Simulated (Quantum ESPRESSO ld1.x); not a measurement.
The curium ion Cm+, 95 electrons, occupied as [Rn] 5f7 7s2 (the NIST ground configuration). All-electron calculation, scalar-relativistic Kohn-Sham, PBEsol, spin-unpolarised, spherical densities, point nucleus. Program: ld1.x of Quantum ESPRESSO 7.5.

Normalised radial functions P(r) = r R(r), r in bohr:

```
   r/bohr * 5f (the largest magnitude, 0.955, reaches the edge; | marks zero)
0.0005228                             *
0.0007142                             *
0.0009835                             *
 0.001344                             *
  0.00185                             *
 0.002528                             *
 0.003481                             *
 0.004756                             *
  0.00655                             *
 0.008948                             *
  0.01232                             *
  0.01683                             *
  0.02318                             *
  0.03167                             *
  0.04362                             |*
  0.05959                             | *
  0.08206                             |   *
   0.1121                             |      *
   0.1544                             |           *
   0.2109                             |             *
   0.2904                             |          *
   0.3968                             *
   0.5464              *              |
   0.7465    *                        |
    1.028  *                          |
    1.404        *                    |
    1.934                *            |
    2.642                       *     |
    3.639                           * |
    4.971                            *|
    6.846                             *
    9.353                             *
```

5f: eigenvalue -14.610 eV, 1 radial node at r = 0.400 bohr, <r> = 1.22 bohr, 90 % of the charge inside 1.95 bohr.

Cost: the calculation behind this took 0.9 s of wall time on one thread of Intel Xeon at 2.6 GHz. The host was shared, so the time is rough.
